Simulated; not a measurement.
Species: the lutetium ion Lu53+. Configuration: [He] 2s2 2p5 3s2 3p6 4f1 (not the ground configuration).

Calculated with a radial shooting solver on a logarithmic mesh with Libxc functionals: scalar-relativistic Kohn-Sham, LDA (Slater exchange, Perdew-Zunger correlation), spin-polarised, spherical densities, finite nucleus; open shells are filled with parallel spins first (spin-orbit coupling, left out, can overturn this in heavy ions); Fermi nuclear charge, rms radius 5.37 fm.

Energy parts (eV):
total: -309815.23
kinetic: 344906.74
electron-nucleus: -685924.44
Hartree: 35268.99
exchange-correlation: -4066.53

Orbitals (lengths in bohr, moments of r in powers of bohr; <r^-3> diverges for s and p1/2; r(90%) holds 90 % of the orbital's charge):
orbital  occ.  eigenvalue (eV)  r(90%)  <1/r>       <r^4>  <r^-3>
1s up       1        -67247.24  0.0351  82.14   7.070e-07       -
1s down     1        -67232.39  0.0351  82.15   7.066e-07       -
2s up       1        -14604.24   0.125  19.45   0.0001011       -
2s down     1        -14583.78   0.125  19.44   0.0001014       -
2p up       3        -13360.72   0.116  17.79  0.00007637   17360
2p down     2        -13337.03   0.117  17.78  0.00007662   17350
3s up       1        -5650.517   0.286  7.789    0.002857       -
3s down     1        -5642.780   0.286  7.790    0.002855       -
3p up       3        -5276.844   0.286  7.299    0.002801    4611
3p down     3        -5268.693   0.286  7.300    0.002801    4613
4f up       1        -2531.902   0.460  3.584     0.01859   72.22
4f down     0        -2523.280   0.460  3.588     0.01855   72.43

The highest occupied level is 4f up at -2531.9 eV. The spin density at the nucleus is -65.5 e/bohr^3 (1s -151.2, 2s 91.1, 3s -5.5). Spin moment in Bohr magnetons: 2. The density falls to 0.001 e/bohr^3 at r = 0.80 bohr. Summed over all electrons, <r^2> = 0.5053 bohr^2, which gives a Langevin (diamagnetic) susceptibility term of -0.4 x 10^-6 cm^3/mol. The electron density at the nucleus is 1.174e+06 e/bohr^3 (large components only).

Timing: the calculation behind this took 0.15 s (wall time) on one thread (processor not recorded).
